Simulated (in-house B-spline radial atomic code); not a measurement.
Whole-atom quantities along the 4-electron series, configuration [He] 2s2. Breit and QED terms are first order and not part of the total energy; the density at the nucleus is averaged over the nuclear charge. Computed with a B-spline radial code for spherical atoms: Dirac-Hartree-Fock, average of the configuration, finite nuclei.

For ions that NIST doesn't list, the configuration is carried over from the isoelectronic series.

```tsv
ion	Z	E/Z² (Eh)	Σ<r²> (bohr²)	n(0)/Z³ (bohr⁻³)	Lamb diamagnetic shielding (ppm)	repulsion over attraction	Breit energy (eV)	vacuum polarisation (eV)	Dirac less non-relativistic energy (Eh)
Db101+	105	-1.5101	0.0050754	12.752	7201.42	0.0052806	655.14	-457.63	-3032.16
Sg102+	106	?	?	?	?	?	?	?	?
Bh103+	107	-1.5266	0.0047569	14.248	7528.02	0.0051426	703.47	-518.93	-3333.75
Hs104+	108	-1.5352	0.0046042	15.103	7700.28	0.0050745	728.89	-552.95	-3495.08
Mt105+	109	?	?	?	?	?	?	?	?
Ds106+	110	-1.553	0.0043121	16.761	8060.18	0.004942	782.09	-626.92	-3837.84
Rg107+	111	-1.5623	0.0041715	17.781	8251.59	0.0048762	810.18	-668.43	-4021.89
```

(1) Fill in the row of Sg102+.

(2) Fill in the row of Mt105+.

(3) With what power of Z does the column «Σ<r²> (bohr²)» change over this range?

Answers

(1) E/Z² (Eh): -1.5182; Σ<r²> (bohr²): 0.0049139; n(0)/Z³ (bohr⁻³): 13.475; Lamb diamagnetic shielding (ppm): 7361.97; repulsion over attraction: 0.0052112; Breit energy (eV): 678.9; vacuum polarisation (eV): -487.26; Dirac less non-relativistic energy (Eh): -3179.63.

(2) E/Z² (Eh): -1.5439; Σ<r²> (bohr²): 0.0044562; n(0)/Z³ (bohr⁻³): 15.884; Lamb diamagnetic shielding (ppm): 7876.77; repulsion over attraction: 0.005008; Breit energy (eV): 755.02; vacuum polarisation (eV): -588.59; Dirac less non-relativistic energy (Eh): -3662.5.

(3) A fit of the logarithm of its size against log Z from Z = 105 to 111 has slope -3.53. Unscreened non-relativistic hydrogenic orbitals would give -2.

Time and hardware: 14 timed runs behind this took 0.01 to 0.45 s of wall time each (median 0.06 s), on one thread (processor not recorded).
